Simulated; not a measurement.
Ru V, 40 electrons, occupied as [Ar] 3d10 4s1.5 4p6 4d4 5p0.5 (fractional occupations, a model configuration). Method: scalar-relativistic Kohn-Sham, HCTH/407, spin-polarised, spherical densities, finite nucleus; open shells are filled with parallel spins first (spin-orbit coupling, left out, can overturn this in heavy ions); Fermi nuclear charge, rms radius 4.4809 fm; computed with a radial shooting solver on a logarithmic mesh with Libxc functionals.

Unscreened Slater integrals over Kohn-Sham orbitals (eV). They are taken over the spin-up orbitals.

\begin{tabular}{lr}
integral & value \\ \hline
F0(5p,5p) & 9.3821 \\
F2(5p,5p) & 5.0715 \\
F0(5p,4d) & 11.431 \\
F2(5p,4d) & 3.8565 \\
G1(5p,4d) & 1.4147 \\
G3(5p,4d) & 1.3088 \\
F0(5p,4p) & 11.770 \\
F2(5p,4p) & 3.2731 \\
G0(5p,4p) & 0.70026 \\
G2(5p,4p) & 0.92651 \\
F0(5p,4s) & 11.894 \\
G1(5p,4s) & 0.99108 \\
F0(4d,4d) & 18.617 \\
F2(4d,4d) & 9.5563 \\
F4(4d,4d) & 6.3443 \\
F0(4d,4p) & 20.309 \\
F2(4d,4p) & 10.301 \\
G1(4d,4p) & 12.995 \\
G3(4d,4p) & 8.0312 \\
F0(4d,4s) & 20.926 \\
G2(4d,4s) & 9.6656 \\
F0(4p,4p) & 22.612 \\
F2(4p,4p) & 11.967 \\
F0(4p,4s) & 23.496 \\
G1(4p,4s) & 16.034 \\
F0(4s,4s) & 24.514 \\
\end{tabular}

Derived for the open shells (J is the average intra-shell exchange parameter used in DFT+U). 4d: Racah B = F2/49 - 5 F4/441 = 0.1231 eV, C = 35 F4/441 = 0.5035 eV, C/B = 4.09, F4/F2 = 0.664, J = (F2 + F4)/14 = 1.136 eV. 5p: J = F2/5 = 1.014 eV.

Run time: the run behind this took 0.43 s of wall time on one thread (processor not recorded).
